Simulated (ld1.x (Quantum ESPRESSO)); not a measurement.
## PBEsol TM dataset for Pb (Z = 82), scalar-relativistic all-electron reference.

```
Element                 : lead (Pb)
Generator               : ld1.x (Quantum ESPRESSO) 7.5
Type                    : norm-conserving Troullier–Martins (Kleinman–Bylander form)
Functional              : PBEsol
Relativity              : scalar-relativistic
Frozen core             : [Xe] 4f14 5d10
Valence charge          : 4
Reference configuration : 6s2 6p2
Partial waves           : 6p (bound): rc 1.95 bohr; 6d channel at 0.35 Ry: rc 1.95 bohr; 6s (bound): rc 1.90 bohr
Local potential         : the s channel
Core correction         : none
```

All-electron outer shells of the reference configuration (PBEsol, scalar-relativistic, ld1.x):

```csv
shell,level (eV),outermost node (bohr),outermost maximum (bohr)
5p,-85.81,0.49,0.88
5d,-21.16,0.52,1.07
6s,-12.10,1.01,1.95
6p,-3.52,1.18,2.63
```

Question: Estimate the cutoffs (Ry, on a coarse ladder) from which the occupation-weighted sum of valence levels, in a spherical-Bessel basis at the reference potential, stays within 10 and 1 mRy of its value at 400 Ry.

Answer: 25 Ry and 50 Ry.

Question: Does the potential have ghost states?

Answer: Ghost state, extra bound levels that the all-electron valence spectrum of the same l lacks: d at -25.1 eV. A true bound ghost makes a file unfit for plane-wave use.

Question: Tests: 6s2 6p1; 6s2 6p0; 6s1 6p0; 6s2 6p2.3; 6s2 6p1.5; 6s0 6p4; 6s1 6p2. Which has the largest error in its energy relative to the reference configuration, and how large is it?

Answer: 6s0 6p4, with +127 meV (all-electron minus pseudo) on +17.91 eV.

Run time: the run behind this needed 4.7 s of wall time on one thread (processor not recorded).
